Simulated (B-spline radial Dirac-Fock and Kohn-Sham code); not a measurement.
U 4p3/2: cross section and angular parameters

System: atomic uranium, configuration [Rn] 5f3 6d1 7s2; threshold 1043.0 eV (tabulated edge). Calculated with a radial B-spline solver, using Dirac-Hartree-Slater photoionisation with a Latter tail; cross sections with all multipoles, angular parameters from the dipole term and its interference with E2.

Input file task.json (cfg lists n, l and occupation; rrms is the nuclear radius in fm):

```json
{"items": [{
  "Z": 92,
  "q": 0,
  "cfg": [[1, 0, 2], [2, 0, 2], [2, 1, 6], [3, 0, 2], [3, 1, 6], [3, 2, 10], [4, 0, 2], [4, 1, 6], [4, 2, 10], [4, 3, 14], [5, 0, 2], [5, 1, 6], [5, 2, 10], [5, 3, 3], [6, 0, 2], [6, 1, 6], [6, 2, 1], [7, 0, 2]],
  "A": 238,
  "rrms": 5.8571,
  "do": "xps",
  "hv": [56.8, 67.7, 80, 100, 101.0, 126.0, 150, 152.0, 174.0, 374.0, 464.0, 800, 847.0, 1000, 1250.0, 1253.6, 1440.0, 2350.0, 3180.0, 4000, 4030.0, 4230.0, 5414.7, 5740.0, 5790.0, 5910.0, 7190.0, 12500.0, 13900.0],
  "edges": {"K": 115606.0, "L1": 21757.0, "L2": 20948.0, "L3": 17166.0, "M1": 5548.0, "M2": 5182.0, "M3": 4303.0, "M4": 3728.0, "M5": 3552.0, "N1": 1439.0, "N2": 1271.0, "N3": 1043.0, "N4": 778.3, "N5": 736.2, "N6": 388.2, "N7": 377.4, "O1": 321.0, "O2": 257.0, "O3": 192.0, "O4": 102.8, "O5": 94.2}
}]}
```

Run with: `python xray2_run.py task.json out`

For linearly polarised light dσ/dΩ = σ/(4π) [1 + β P₂(cos θ) + (δ + γ cos²θ) sin θ cos φ], with θ from the polarisation vector and φ the angle between the beam and the projection of the electron momentum on the plane normal to the polarisation.

```csv
hν (eV),σ (kb),β,γ,δ
1250,132,0.309,0.046,0.150
1253.6,131,0.319,0.053,0.149
1440,112,0.695,0.291,0.096
2350,56.8,1.320,0.329,0.011
3180,34.9,1.506,0.143,0.000
4000,23.4,1.602,0.018,0.000
4030,23.1,1.605,0.015,0.000
4230,21.2,1.621,-0.005,0.001
5414.7,13.2,1.688,-0.057,0.008
5740,11.8,1.700,-0.055,0.009
5790,11.6,1.702,-0.055,0.010
5910,11.1,1.705,-0.052,0.010
7190,7.46,1.737,0.004,0.016
12500,?,?,?,?
13900,1.72,1.763,0.693,0.036
```

Question: Give the values at 12500 eV.

Answer: σ = 2.21 kb, β = 1.767, γ = 0.534, δ = 0.033.
